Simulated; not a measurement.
PBE against PBE0 for [PdO]+. Each level is taken at its own relaxed geometries (where no basis is named, def2-TZVP with def2 ECPs; DFT functionals carry a dispersion term only where D3 is named).

The structure compared is the lowest at PBE0 among those that both levels reach and that pass the checks made (modes over 15 cm⁻¹, clear bonding, no singlet with degenerate open orbitals and, where defined, T1 under 0.022 for singlets or 0.03 for open shells and <S²> within 0.1 of the pure value). Its geometry at PBE0:

```xyz
2

Pd     0.0020    -0.0334    -0.8873
O     -0.0020     0.0334     0.8873
```
Charge +1, spin multiplicity 4.

```
quantity                              PBE  r2SCAN  B3LYP (VWN5)   PBE0  PBE − PBE0
----------------------------------  -----  ------  ------------  -----  ----------
mean O–Pd bond of the quartet (Å)   1.776   1.768         1.789  1.776       0.000
highest mode of the quartet (cm⁻¹)    707     716           668    667         +40
```

Open shells are unrestricted. Multiplicity 2 is left out (<S²> = 1.761 at PBE0). Multiplicity 6 is left out (unconverged or unlike at the two levels, or too high above the lowest end found). The multiplicity alone is fixed; the levels may sit in different spatial states. CCSD(T) was run as well, but none of its ends passes the checks.

PBE0 is itself an approximate functional, so these are differences between two approximations. Differences are taken before rounding.
Like structures have the same bonds, angles within 12° and torsions within 30°; open shells and d-metal species must also agree within 0.045 Å and 12 % in the top mode, and such a diatomic may not be both longer by over 0.015 Å and stiffer by over 3 % at one level, to screen out the grossest mismatches of electronic state.
Spin–orbit coupling is left out, which matters for heavy atoms.
Bonds are judged by distance (1.2 times the sum of covalent radii, 1.32 for bridging hydrogen, 1.5 where pieces are held stiffly; atoms across a flat four-ring of two O, N, S or halogen bridges, and doubly bridged s-block atoms, are not joined).
